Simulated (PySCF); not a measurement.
Order these species by their calculated properties.

All species are isolated and taken at one optimised geometry, non-relativistic unless stated; the electronic structure was computed with PySCF and density fitting.

The conformers computed, where there is a choice (atom-mapped SMILES and torsion angles):
- `[CH3:1][C@H:2]([CH2:3][F:4])[O:5][C:6](=[O:7])[O-:8]`: C1–C2–C3–F4 55°, C1–C2–O5–C6 -162°, C2–O5–C6–O7 -1°
- `[CH2:1]=[CH:2][Si@H:3]([Cl:4])[SiH2:5][NH2:6]`: C1–C2–Si3–Cl4 11°, C2–Si3–Si5–N6 -146°, H–N6–Si5–Si3 45°, H–N6–Si5–Si3 -175°
- `[H]/[N:1]=[CH:2]\[SiH2:3][CH:4]=[O:5]`: N1–C2–Si3–C4 -119°, C2–Si3–C4–O5 118°
- `[CH3:1][C:2]#[C:3][SiH:4]([CH2:5][Cl:6])[CH2:7][Cl:8]`: C3–Si4–C5–Cl6 -175°, C3–Si4–C7–Cl8 -52°
- `[CH3:1][CH2:2]/[C:3](=[CH:4]/[SiH2:5][CH2:6][F:7])[CH2:8][F:9]`: C1–C2–C3–C4 -92°, C3–C4–Si5–C6 175°, C4–Si5–C6–F7 56°, C2–C3–C8–F9 -167°
- `[CH:1]#[C:2][Si@@H:3]1[CH2:4][C@@H:5]([CH:6]2[CH2:7][CH2:8]2)[C@@H:9]1[F:10]`: C4–C5–C6–C7 -155°
- `[CH3:1][C@@H:2]([F:3])/[CH:4]=[CH:5]\[C@H:6]([F:7])[CH2:8][SiH3:9]`: C1–C2–C4–C5 179°, C4–C5–C6–F7 -144°, C5–C6–C8–Si9 175°

Task: Rank by smallest rotational constant, highest first (GFN2-xTB).
A. `CC#C[SiH](CCl)CCl`
B. `CC#C[C@@H]1[SiH2]/C(=C/C)[C@@H]1F`
C. `C=C[Si@H](Cl)[SiH2]N`
D. `O=C[SiH2]/C=N\[H]`
E. `C[C@H](CF)OC(=O)[O-]`

Result: D (1.827 GHz), E (1.029 GHz), C (0.868 GHz), B (0.565 GHz), A (0.493 GHz).

Task: Rank by HOMO–LUMO gap, highest first (PBE0/pcSseg-1 at GFN2-xTB geometries).
A. `CC/C(=C/[SiH2]CF)CF`
B. `C#C[Si@@H]1C[C@@H](C2CC2)[C@@H]1F`
C. `C[C@@H](F)/C=C\[C@H](F)C[SiH3]`
D. `CC#C[C@@H]1[SiH2]/C(=C/C)[C@@H]1F`

Result: C (7.34 eV), A (7.07 eV), B (6.95 eV), D (5.95 eV).

Cost: 8 timed runs behind this (inputs of 10 to 21 atoms) took 20 s to 1.9 min of wall time each (median 65 s), on one thread of various Arm Neoverse processors. The hosts were shared with other jobs, which can slow a run.
